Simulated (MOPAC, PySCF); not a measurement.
CH$_{4}$OS$_{2}$, SMILES `OC(S)S`, neutral singlet in the gas phase. 

Z-matrix (Å, degrees):
```
C
H 1 1.0850
O 1 1.3872 2 106.28
H 3 0.9656 1 108.77 2 -172.50
S 1 1.8179 2 109.62 3 -123.43
H 5 1.3421 1 95.66 2 51.28
S 1 1.8311 2 109.72 3 117.36
H 7 1.3394 1 96.99 2 75.15
```
Charge 0, multiplicity 1.

All levels are single points at this geometry (CAM-B3LYP-D3(BJ)/def2-TZVP); Pople sets use spherical d functions. Orbital energies aren't observables, and empty levels follow the basis.

| level | HOMO (eV) | LUMO (eV) | gap (eV) | dipole (D) | vertical IE, Delta-SCF (eV) |
|---|---|---|---|---|---|
| CAM-B3LYP-D3(BJ)/def2-TZVP in PySCF | -8.68 | 0.77 | 9.44 | 1.08 | 9.69 |
| PBE-D3(BJ)/def2-TZVP in PySCF | -6.06 | -1.28 | 4.78 | 0.96 | – |
| TPSSh-D3(BJ)/def2-TZVP in PySCF | -6.66 | -0.72 | 5.94 | 1.01 | 9.30 |
| B3LYP/6-311+G** in PySCF | -7.17 | -0.82 | 6.35 | 1.25 | – |
| B3LYP/6-31G* in PySCF | -6.96 | -0.23 | 6.73 | 1.24 | 9.40 |
| B3LYP/LANL2DZ in PySCF | -7.14 | -0.05 | 7.09 | 1.62 | – |
| PBE/6-31G* in PySCF | -5.92 | -0.99 | 4.93 | 1.25 | – |
| SVWN5/6-31G* in PySCF | -6.01 | -1.17 | 4.84 | 1.32 | – |
| HF/6-31G* in PySCF | -10.22 | 3.72 | 13.95 | 1.36 | 8.75 |
| AM1 in MOPAC | -9.49 | -0.26 | 9.23 | 1.61 | – |
| PM3 in MOPAC | -9.71 | -0.82 | 8.88 | 1.65 | – |
| PM6 in MOPAC | -9.55 | -0.51 | 9.04 | 1.39 | – |
| PM7 in MOPAC | -9.37 | -1.13 | 8.25 | 1.74 | – |
